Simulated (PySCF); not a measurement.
# Polarisability of `C=C[P+]1(C)CC=CC1`

Species: C7H12P (charge +1).
Cartesian coordinates in Å at the PBE0-D3(BJ)/def2-SVP level; atoms count from 1:
```
atom  x, y, z in Å
C1     2.183   -1.533    0.287
C2     1.912   -0.321   -0.206
P3     0.281    0.409   -0.135
C4     0.408    2.180   -0.408
C5    -0.618    0.025    1.411
C6    -1.878   -0.635    0.921
C7    -2.017   -0.822   -0.396
C8    -0.906   -0.359   -1.299
H9     1.432   -2.154    0.787
H10    3.188   -1.956    0.205
H11    2.685    0.275   -0.704
H12   -0.598    2.623   -0.373
H13    1.036    2.634    0.372
H14    0.856    2.373   -1.394
H15   -0.011   -0.626    2.062
H16   -0.805    0.951    1.979
H17   -2.637   -0.944    1.645
H18   -2.897   -1.300   -0.834
H19   -0.423   -1.186   -1.846
H20   -1.238    0.375   -2.053
```

Level: PBE0/def2-SVPD (PySCF), static field, nuclei fixed, core orbitals frozen in the response. The polarisability tensor in these axes (au):

```
x   101.26  -1.19   0.29
y    -1.19  94.22  -4.24
z     0.29  -4.24  89.87
```

Problem. Diagonalise the tensor; give its mean and Δα, where Δα² is half the sum of the squared differences of the eigenvalues.

Solution. Principal values 87.27, 96.52 and 101.56 au; mean 95.12 au = 14.10 Å³ = 15.68 × 10⁻⁴⁰ C²·m²/J; Δα = 12.55 au (13 % of the mean).

Problem. Traceless (Buckingham) quadrupole moment about the centre of nuclear charge: eigenvalues?

Solution. -6.45, 1.87, 4.58 D·Å. The values depend on the origin, since the species is charged. The electronic extent ⟨r²⟩ about the same centre is 1110 bohr², a root-mean-square distance of 2.14 Å for the 68 electrons.

Problem. Rayleigh depolarisation ratio (linearly polarised light, static tensor)?

Solution. ρ = 3Δα²/(45ᾱ² + 4Δα²) = 472.7/(407132 + 630.2) = 0.00116.

Problem. Form Σ f/ω² (atomic units) for the 10 lowest TDDFT singlets, given as eV and f, and set it beside the mean polarisability, which is this sum over all singlets: 5.09, 0.0004; 6.69, 0.2609; 6.88, 0.0162; 7.01, 0.0292; 7.21, 0.0077; 7.30, 0.1495; 7.54, 0.0018; 7.65, 0.0033; 7.76, 0.0145; 7.92, 0.0685.

Solution. They add up to 8.25 au, 8.7 % of the 95.12 au; the largest single term is 4.31 au, from the state at 6.69 eV. Terms in order: 0.01, 4.31, 0.25, 0.44, 0.11, 2.08, 0.02, 0.04, 0.18, 0.81 au. Higher excitations give the rest. The strengths listed sum to 0.552.

Problem. Directions of the eigenvectors, and the extent of the frame along each?

Solution. Largest value along (0.97, -0.22, 0.10), where the nuclei span 6.16 Å; middle along (0.24, 0.82, -0.51), 5.13 Å; least along (0.03, 0.52, 0.85), 4.37 Å. The response follows the extents in order.

Geometry: PBE0-D3(BJ)/def2-SVP, one conformer, isolated ion.

Timing: the TDDFT PBE0/def2-SVPD run behind this (20 atoms in its input) needed 4.5 min on one thread of Arm Neoverse V1, with a peak memory of 1 GiB. The host was shared, so the time is rough.
